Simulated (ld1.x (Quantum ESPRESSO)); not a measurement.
**PBEsol ultrasoft dataset for Ga, scalar-relativistic all-electron reference.**

gallium (Ga), ultrasoft, made with ld1.x (Quantum ESPRESSO) 7.5 (PBEsol, scalar-relativistic). Core [Ar], reference 3d10 4s2 4p0.5 (charge +0.5). Waves: 4s (bound): rcut 1.40, rcutus 1.45 bohr; 4s channel at -0.3 Ry: rcut 1.40, rcutus 1.45 bohr; 4p (bound): rcut 2.30, rcutus 2.80 bohr; 4p channel at 4.9 Ry: rcut 2.30, rcutus 2.80 bohr; 3d (bound): rcut 1.10, rcutus 1.20 bohr; 3d channel at -1.4 Ry: rcut 1.10, rcutus 1.20 bohr. Local part: all-electron potential smoothed inside 1.00 bohr (lloc = -1). Core correction: none. Augmentation charge: built from norm-conserving waves at rcut, not smoothed further.

All-electron outer shells of the reference configuration (PBEsol, scalar-relativistic, ld1.x):

```json
{"shell": "3p", "level (eV)": "-102.54", "outermost node (bohr)": "0.24", "outermost maximum (bohr)": "0.56"}
{"shell": "3d", "level (eV)": "-23.01", "outermost node (bohr)": "–", "outermost maximum (bohr)": "0.53"}
{"shell": "4s", "level (eV)": "-12.45", "outermost node (bohr)": "0.81", "outermost maximum (bohr)": "1.87"}
{"shell": "4p", "level (eV)": "-5.62", "outermost node (bohr)": "0.87", "outermost maximum (bohr)": "2.41"}
```

(1) Does this generation succeed?

Answers

(1) No. ld1.x (Quantum ESPRESSO) 7.5 stopped with "run_pseudo: Errors in PS-KS equation": the pseudo-atom solver did not find the valence states with the expected number of nodes, which is the usual sign of a ghost state. Before that it printed "Warning: n=1, l=0 expected 0 nodes, found 1".

Timing: the run behind this lasted 0.88 s of wall time on one thread (processor not recorded).
